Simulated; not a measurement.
Kinetic energies: the exact non-interacting value of the Kohn-Sham orbitals and orbital-free approximations, as 100 (|E| - |E exact|)/|E exact|, negative where the magnitude is too small. Species: Mo+ [Kr] 4d5; Cn [Rn] 5f14 6d10 7s2. Calculated with a radial shooting solver on a logarithmic mesh with Libxc functionals: non-relativistic Kohn-Sham, PBE, spin-polarised, spherical densities, point nucleus. Every spin shell is full or empty, so the densities are truly spherical. Functionals are evaluated on that one density, not self-consistently.

functional           Mo+       Cn
exact (hartree)  3975.02  40936.4
Thomas-Fermi       -5.57    -4.13
von Weizsacker    -55.95   -68.40
TF + vW           +38.47   +27.46
TF + vW/9          -0.68    -0.62
TF + vW/5          +3.24    +2.19
LC94               +0.08    +0.04
APBEK              +0.14    +0.05
revAPBEK           +0.34    +0.17
Perdew 92          -0.67    -0.61
Thakkar            -0.50    -0.86
Pearson            -0.97    -0.74
LKT               +20.55   +14.03
PG1               +16.19   +10.90
Ernzerhof          -0.37    -0.45

Run times: of two timed runs behind this, the shorter took 0.3 s of wall time and the longer 0.55 s, on one thread (processor not recorded).
